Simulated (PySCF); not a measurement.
PySCF input for H₉NSi₄, SMILES [SiH2]1[SiH2][SiH2]N[SiH2]1, ωB97X/def2-TZVP. Geometry optimised at B3LYP-D3(BJ)/def2-SVP. A frequency run showed that this geometry is not a minimum. The structure was generated by enumeration, and PubChem lists no compound with its InChIKey, so it may never have been made.

```python
import numpy as np
from pyscf import gto, scf, dft, lo
from pyscf.data import radii
from pyscf.prop.polarizability import rks as pol

mol = gto.M(
    atom='''
    N     1.63861147   -0.37985770    0.05720867
    Si    1.28080617    1.33477759    0.16534938
    Si   -1.07551712    1.45669556    0.05442009
    Si   -1.60052685   -0.83722633   -0.13802667
    Si    0.57219256   -1.76347340   -0.11026103
    H     2.63202515   -0.61036238    0.09443519
    H     1.92703697    2.09794431   -0.94837017
    H     1.80593940    1.91985362    1.43896725
    H    -1.53142513    2.24022717   -1.13193651
    H    -1.65530798    2.06647663    1.28778997
    H    -2.31694853   -1.14784741   -1.41057888
    H    -2.42165701   -1.32447292    1.00984437
    H     0.86271152   -2.52815424   -1.36379825
    H     0.74997846   -2.72548895    1.02244181
    ''',
    basis='def2-TZVP',
    charge=0,
    spin=0,
    max_memory=1600,
    verbose=4,
)
mf = dft.RKS(mol, xc='wb97x').density_fit(auxbasis='def2-universal-jkfit')
mf.grids.level = 3
mf.conv_tol = 1e-10
mf.max_cycle = 100
mf.kernel()
mf.analyze()

# [left out here: the lines that compute and print the populations, bond orders and multipoles]
```

Output:

```
[...]
MO #201 energy= 3.00135539283851   occ= 0
MO #202 energy= 3.04236678024058   occ= 0
MO #203 energy= 3.10399316325583   occ= 0
MO #204 energy= 3.35759646964043   occ= 0
MO #205 energy= 4.15205439873337   occ= 0
MO #206 energy= 4.25326874754781   occ= 0
MO #207 energy= 4.28686884039994   occ= 0
MO #208 energy= 4.3004051043601    occ= 0
MO #209 energy= 4.37988151470688   occ= 0
MO #210 energy= 4.4857390230778    occ= 0
MO #211 energy= 4.87347039766004   occ= 0
MO #212 energy= 4.97275564173803   occ= 0
MO #213 energy= 5.0268730871847    occ= 0
MO #214 energy= 5.21047795710894   occ= 0
MO #215 energy= 5.28880075559346   occ= 0
MO #216 energy= 5.57301892869773   occ= 0
MO #217 energy= 6.26976404966675   occ= 0
MO #218 energy= 6.2877087464419    occ= 0
MO #219 energy= 6.28898561421544   occ= 0
MO #220 energy= 6.35226456676231   occ= 0
MO #221 energy= 6.352803551295     occ= 0
MO #222 energy= 6.37555575929222   occ= 0
MO #223 energy= 6.43757726228328   occ= 0
MO #224 energy= 6.47696747376421   occ= 0
MO #225 energy= 6.51007725159112   occ= 0
MO #226 energy= 6.59010332198099   occ= 0
MO #227 energy= 6.73237173021421   occ= 0
MO #228 energy= 6.75141966778883   occ= 0
MO #229 energy= 10.4531149476508   occ= 0
MO #230 energy= 10.710010823023    occ= 0
MO #231 energy= 11.0955452577344   occ= 0
MO #232 energy= 11.1037654842999   occ= 0
MO #233 energy= 31.9430130721188   occ= 0
 ** Mulliken pop on meta-lowdin orthogonal AOs  **
 ** Mulliken pop  **
pop of  0 N 1s            1.99994
pop of  0 N 2s            1.34468
pop of  0 N 3s            0.00088
pop of  0 N 4s            0.00205
pop of  0 N 5s            0.00016
pop of  0 N 2px           1.28802
pop of  0 N 2py           1.38067
pop of  0 N 2pz           1.74497
pop of  0 N 3px           0.00116
pop of  0 N 3py           0.00094
pop of  0 N 3pz           0.02281
pop of  0 N 4px           0.00073
pop of  0 N 4py           0.00236
pop of  0 N 4pz           0.00032
pop of  0 N 3dxy          0.00061
pop of  0 N 3dyz          0.00008
pop of  0 N 3dz^2         0.00261
pop of  0 N 3dxz          0.00015
pop of  0 N 3dx2-y2       0.00083
pop of  0 N 4dxy          0.00022
pop of  0 N 4dyz          0.00012
pop of  0 N 4dz^2         0.00037
pop of  0 N 4dxz          0.00013
pop of  0 N 4dx2-y2       0.00027
pop of  0 N 4f-3          0.00028
pop of  0 N 4f-2          0.00003
pop of  0 N 4f-1          0.00045
pop of  0 N 4f+0          0.00045
pop of  0 N 4f+1          0.00039
pop of  0 N 4f+2          0.00003
pop of  0 N 4f+3          0.00041
pop of  1 Si 1s           1.99999
pop of  1 Si 2s           1.99970
pop of  1 Si 3s           1.05118
pop of  1 Si 4s           0.00223
pop of  1 Si 5s           0.00023
pop of  1 Si 2px          1.99986
pop of  1 Si 2py          1.99986
pop of  1 Si 2pz          1.99986
pop of  1 Si 3px          0.87001
pop of  1 Si 3py          0.59843
pop of  1 Si 3pz          0.85974
pop of  1 Si 4px          0.00687
pop of  1 Si 4py          0.00753
pop of  1 Si 4pz          0.00899
pop of  1 Si 5px          0.00018
pop of  1 Si 5py          0.00133
pop of  1 Si 5pz          0.00058
pop of  1 Si 6px          0.00003
pop of  1 Si 6py          0.00013
pop of  1 Si 6pz          0.00005
pop of  1 Si 3dxy         0.00296
pop of  1 Si 3dyz         0.02146
pop of  1 Si 3dz^2        0.00893
pop of  1 Si 3dxz         0.00309
pop of  1 Si 3dx2-y2      0.01238
pop of  1 Si 4dxy         0.00170
pop of  1 Si 4dyz         0.00151
pop of  1 Si 4dz^2        0.00096
pop of  1 Si 4dxz         0.00196
pop of  1 Si 4dx2-y2      0.00137
pop of  1 Si 4f-3         0.00041
pop of  1 Si 4f-2         0.00031
pop of  1 Si 4f-1         0.00077
pop of  1 Si 4f+0         0.00041
pop of  1 Si 4f+1         0.00068
pop of  1 Si 4f+2         0.00029
pop of  1 Si 4f+3         0.00053
pop of  2 Si 1s           1.99999
pop of  2 Si 2s           1.99970
pop of  2 Si 3s           1.11807
pop of  2 Si 4s           0.00155
pop of  2 Si 5s           0.00021
pop of  2 Si 2px          1.99986
pop of  2 Si 2py          1.99986
pop of  2 Si 2pz          1.99986
pop of  2 Si 3px          0.93464
pop of  2 Si 3py          0.90650
pop of  2 Si 3pz          0.86637
pop of  2 Si 4px          0.00679
pop of  2 Si 4py          0.00633
pop of  2 Si 4pz          0.00642
pop of  2 Si 5px          0.00027
pop of  2 Si 5py          0.00019
pop of  2 Si 5pz          0.00034
pop of  2 Si 6px          0.00002
pop of  2 Si 6py          0.00002
pop of  2 Si 6pz          0.00005
pop of  2 Si 3dxy         0.00139
pop of  2 Si 3dyz         0.00479
pop of  2 Si 3dz^2        0.01052
pop of  2 Si 3dxz         0.00243
pop of  2 Si 3dx2-y2      0.01102
pop of  2 Si 4dxy         0.00115
pop of  2 Si 4dyz         0.00249
pop of  2 Si 4dz^2        0.00069
pop of  2 Si 4dxz         0.00145
pop of  2 Si 4dx2-y2      0.00077
pop of  2 Si 4f-3         0.00016
pop of  2 Si 4f-2         0.00021
pop of  2 Si 4f-1         0.00092
pop of  2 Si 4f+0         0.00017
pop of  2 Si 4f+1         0.00061
pop of  2 Si 4f+2         0.00018
pop of  2 Si 4f+3         0.00066
pop of  3 Si 1s           1.99999
pop of  3 Si 2s           1.99970
pop of  3 Si 3s           1.11807
pop of  3 Si 4s           0.00155
pop of  3 Si 5s           0.00021
pop of  3 Si 2px          1.99986
pop of  3 Si 2py          1.99986
pop of  3 Si 2pz          1.99986
pop of  3 Si 3px          0.92035
pop of  3 Si 3py          0.92101
pop of  3 Si 3pz          0.86618
pop of  3 Si 4px          0.00699
pop of  3 Si 4py          0.00613
pop of  3 Si 4pz          0.00642
pop of  3 Si 5px          0.00025
pop of  3 Si 5py          0.00022
pop of  3 Si 5pz          0.00034
pop of  3 Si 6px          0.00002
pop of  3 Si 6py          0.00002
pop of  3 Si 6pz          0.00005
pop of  3 Si 3dxy         0.00476
pop of  3 Si 3dyz         0.00207
pop of  3 Si 3dz^2        0.01065
pop of  3 Si 3dxz         0.00500
pop of  3 Si 3dx2-y2      0.00768
pop of  3 Si 4dxy         0.00111
pop of  3 Si 4dyz         0.00108
pop of  3 Si 4dz^2        0.00075
pop of  3 Si 4dxz         0.00279
pop of  3 Si 4dx2-y2      0.00083
pop of  3 Si 4f-3         0.00075
pop of  3 Si 4f-2         0.00025
pop of  3 Si 4f-1         0.00037
pop of  3 Si 4f+0         0.00020
pop of  3 Si 4f+1         0.00115
pop of  3 Si 4f+2         0.00010
pop of  3 Si 4f+3         0.00009
pop of  4 Si 1s           1.99999
pop of  4 Si 2s           1.99970
pop of  4 Si 3s           1.05117
pop of  4 Si 4s           0.00223
pop of  4 Si 5s           0.00023
pop of  4 Si 2px          1.99986
pop of  4 Si 2py          1.99986
pop of  4 Si 2pz          1.99986
pop of  4 Si 3px          0.76807
pop of  4 Si 3py          0.70186
pop of  4 Si 3pz          0.85826
pop of  4 Si 4px          0.00691
pop of  4 Si 4py          0.00748
pop of  4 Si 4pz          0.00899
pop of  4 Si 5px          0.00054
pop of  4 Si 5py          0.00097
pop of  4 Si 5pz          0.00059
pop of  4 Si 6px          0.00005
pop of  4 Si 6py          0.00010
pop of  4 Si 6pz          0.00005
pop of  4 Si 3dxy         0.00813
pop of  4 Si 3dyz         0.01869
pop of  4 Si 3dz^2        0.00907
pop of  4 Si 3dxz         0.00575
pop of  4 Si 3dx2-y2      0.00717
pop of  4 Si 4dxy         0.00165
pop of  4 Si 4dyz         0.00286
pop of  4 Si 4dz^2        0.00089
pop of  4 Si 4dxz         0.00069
pop of  4 Si 4dx2-y2      0.00140
pop of  4 Si 4f-3         0.00038
pop of  4 Si 4f-2         0.00008
pop of  4 Si 4f-1         0.00125
pop of  4 Si 4f+0         0.00038
pop of  4 Si 4f+1         0.00021
pop of  4 Si 4f+2         0.00056
pop of  4 Si 4f+3         0.00055
pop of  5 H 1s            0.75505
pop of  5 H 2s            0.00458
pop of  5 H 3s            0.00347
pop of  5 H 2px           0.00068
pop of  5 H 2py           0.00031
pop of  5 H 2pz           0.00133
pop of  6 H 1s            1.10738
pop of  6 H 2s            0.00262
pop of  6 H 3s            0.00127
pop of  6 H 2px           0.00103
pop of  6 H 2py           0.00106
pop of  6 H 2pz           0.00251
pop of  7 H 1s            1.10715
pop of  7 H 2s            0.00262
pop of  7 H 3s            0.00126
pop of  7 H 2px           0.00072
pop of  7 H 2py           0.00064
pop of  7 H 2pz           0.00323
pop of  8 H 1s            1.06075
pop of  8 H 2s            0.00253
pop of  8 H 3s            0.00033
pop of  8 H 2px           0.00036
pop of  8 H 2py           0.00098
pop of  8 H 2pz           0.00215
pop of  9 H 1s            1.06066
pop of  9 H 2s            0.00254
pop of  9 H 3s            0.00032
pop of  9 H 2px           0.00056
pop of  9 H 2py           0.00062
pop of  9 H 2pz           0.00232
pop of  10 H 1s           1.06070
pop of  10 H 2s           0.00254
pop of  10 H 3s           0.00032
pop of  10 H 2px          0.00085
pop of  10 H 2py          0.00017
pop of  10 H 2pz          0.00247
pop of  11 H 1s           1.06070
pop of  11 H 2s           0.00253
pop of  11 H 3s           0.00033
pop of  11 H 2px          0.00110
pop of  11 H 2py          0.00038
pop of  11 H 2pz          0.00201
pop of  12 H 1s           1.10752
pop of  12 H 2s           0.00262
pop of  12 H 3s           0.00128
pop of  12 H 2px          0.00039
pop of  12 H 2py          0.00110
pop of  12 H 2pz          0.00312
pop of  13 H 1s           1.10700
pop of  13 H 2s           0.00262
pop of  13 H 3s           0.00125
pop of  13 H 2px          0.00025
pop of  13 H 2py          0.00173
pop of  13 H 2pz          0.00261
 [note: PySCF takes these on meta-Lowdin orbitals]
 ** Mulliken atomic charges  **
charge of    0N =     -0.79710
charge of    1Si =      0.53352
charge of    2Si =      0.11335
charge of    3Si =      0.11332
charge of    4Si =      0.53353
charge of    5H =      0.23457
charge of    6H =     -0.11587
charge of    7H =     -0.11562
charge of    8H =     -0.06710
charge of    9H =     -0.06701
charge of   10H =     -0.06705
charge of   11H =     -0.06705
charge of   12H =     -0.11603
charge of   13H =     -0.11546
Dipole moment(X, Y, Z, Debye):  0.69639, -0.16135,  0.02632
Mulliken charges [-0.5427  0.2579  0.0103  0.0102  0.258   0.2227 -0.0422 -0.0422 -0.0119
 -0.0119 -0.0119 -0.0119 -0.0423 -0.0421] spin [0. 0. 0. 0. 0. 0. 0. 0. 0. 0. 0. 0. 0. 0.]
lowdin charges [-0.235   0.0954  0.0671  0.0671  0.0954  0.1763 -0.0418 -0.0417 -0.0248
 -0.0248 -0.0249 -0.0248 -0.0418 -0.0416] spin [0. 0. 0. 0. 0. 0. 0. 0. 0. 0. 0. 0. 0. 0.]
meta_lowdin charges [-0.7971  0.5335  0.1134  0.1133  0.5335  0.2346 -0.1159 -0.1156 -0.0671
 -0.067  -0.0671 -0.0671 -0.116  -0.1155] spin [0. 0. 0. 0. 0. 0. 0. 0. 0. 0. 0. 0. 0. 0.]
IAO charges [-0.9449  0.6572  0.1675  0.1675  0.6572  0.2649 -0.1481 -0.1478 -0.0944
 -0.0943 -0.0944 -0.0944 -0.1483 -0.1476] spin [0. 0. 0. 0. 0. 0. 0. 0. 0. 0. 0. 0. 0. 0.]
bond order N1-Si2: Mayer 1.093, Wiberg (Lowdin) 1.403
bond order Si2-Si3: Mayer 0.936, Wiberg (Lowdin) 1.078
bond order Si2-Si4: Mayer 0.016, Wiberg (Lowdin) 0.121
bond order Si3-Si4: Mayer 0.947, Wiberg (Lowdin) 1.110
bond order N1-Si5: Mayer 1.093, Wiberg (Lowdin) 1.403
bond order Si2-Si5: Mayer 0.045, Wiberg (Lowdin) 0.198
bond order Si3-Si5: Mayer 0.016, Wiberg (Lowdin) 0.122
bond order Si4-Si5: Mayer 0.936, Wiberg (Lowdin) 1.078
bond order N1-H6: Mayer 0.898, Wiberg (Lowdin) 0.886
bond order Si2-H7: Mayer 0.946, Wiberg (Lowdin) 0.937
bond order Si2-H8: Mayer 0.946, Wiberg (Lowdin) 0.937
bond order Si3-H9: Mayer 0.953, Wiberg (Lowdin) 0.935
bond order Si3-H10: Mayer 0.953, Wiberg (Lowdin) 0.935
bond order Si4-H11: Mayer 0.953, Wiberg (Lowdin) 0.936
bond order Si4-H12: Mayer 0.953, Wiberg (Lowdin) 0.935
bond order Si5-H13: Mayer 0.946, Wiberg (Lowdin) 0.937
bond order Si5-H14: Mayer 0.946, Wiberg (Lowdin) 0.937
dipole / D [ 0.6964 -0.1614  0.0263] traceless quadrupole (Buckingham) / D A [[ 4.6971 -1.7122  0.2578]
 [-1.7122 -2.2905 -0.0844]
 [ 0.2578 -0.0844 -2.4066]]
ESP charges [-0.6219  0.3664  0.1144  0.117   0.3211  0.3438 -0.1063 -0.1082 -0.0598
 -0.06   -0.0576 -0.0587 -0.095  -0.0952]
Isotropic polarizability 117.016634567
Polarizability anisotropy 32.1065744632
```

The run converged.
